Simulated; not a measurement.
Reactions of C2H5BSe (`C=CB[SeH]`).

Gas-phase electronic energies from the program, PBE0-D4/def2-TZVP geometries. CCSD(T)/CBS adds triple-zeta CCSD(T) − MP2 to the extrapolated MP2 energy (def2 sets, frozen cores). This one scheme is used for every species. Double bonds are as drawn, so ΔE can hold a change between cis and trans. For Se outer-core shells are correlated without core-valence functions, which leaves a few kJ/mol of doubt a bond. Scalar relativity is left out up to krypton. Each species was taken in one conformer, which may not be the lowest.

```json
{"reaction": "`C=CB[SeH]` + `CC(F)F` → `CC(F)(F)[SeH]` + `BC=C`", "CCSD(T)/CBS(def2) (eV)": "1.53"}
{"reaction": "`C=CB[SeH]` + `CCB(C)F` → `C=CBB(C)F` + `CC[SeH]`", "CCSD(T)/CBS(def2) (eV)": "1.73"}
{"reaction": "`C=CB[SeH]` + `C[SiH](O)F` → `FB[SeH]` + `C=C[SiH](C)O`", "CCSD(T)/CBS(def2) (eV)": "?"}
{"reaction": "`C=CB[SeH]` + `[OH][AlH]/[CH]=C/F` → `[OH][AlH][BH][SeH]` + `C=C/C=C\\F`", "CCSD(T)/CBS(def2) (eV)": "0.71"}
{"reaction": "`C=CB[SeH]` + `NBF` → `NB(F)[SeH]` + `BC=C`", "CCSD(T)/CBS(def2) (eV)": "0.48"}
{"reaction": "`C=CB[SeH]` + `[CH3][Zn][NH2]` → `C=C[NH][Zn][CH3]` + `B[SeH]`", "CCSD(T)/CBS(def2) (eV)": "?"}
{"reaction": "`C=CB[SeH]` + `C=[CH][Al]([OH])[OH]` → `C=CBC=C` + `[OH][Al]([OH])[SeH]`", "CCSD(T)/CBS(def2) (eV)": "?"}
{"reaction": "`C=CB[SeH]` + `C=N` → `C=NB[SeH]` + `C=C`", "CCSD(T)/CBS(def2) (eV)": "-0.58"}
{"reaction": "`C=CB[SeH]` + `[NH2][AlH2]` → `[NH2][AlH][SeH]` + `BC=C`", "CCSD(T)/CBS(def2) (eV)": "-0.32"}
{"reaction": "`C=CB[SeH]` + `BCC#C` → `BBC=C` + `C#CC[SeH]`", "CCSD(T)/CBS(def2) (eV)": "1.65"}
```

(1) Fill in the missing values. (Estimate.)

Largest T1 diagnostic: 0.014, for `C=C[NH][Zn][CH3]`.

Results:

(1) Computed: `C=CB[SeH]` + `C[SiH](O)F` → `FB[SeH]` + `C=C[SiH](C)O`: +0.60 eV; `C=CB[SeH]` + `[CH3][Zn][NH2]` → `C=C[NH][Zn][CH3]` + `B[SeH]`: +0.58 eV; `C=CB[SeH]` + `C=[CH][Al]([OH])[OH]` → `C=CBC=C` + `[OH][Al]([OH])[SeH]`: -0.44 eV.

Wall-clock times of runs on species here (5 to 13 atoms): PBE0-D4/def2-TZVP relaxation (29 runs), 2.9 to 52 s each; PBE0-D4/def2-TZVP vibrational analysis (25 runs), 11 s to 5.1 min each. They ran on 2 to 4 threads of various AMD EPYC, Arm Neoverse and Intel Xeon processors (where recorded). Some hosts were shared, and the program was a development build.
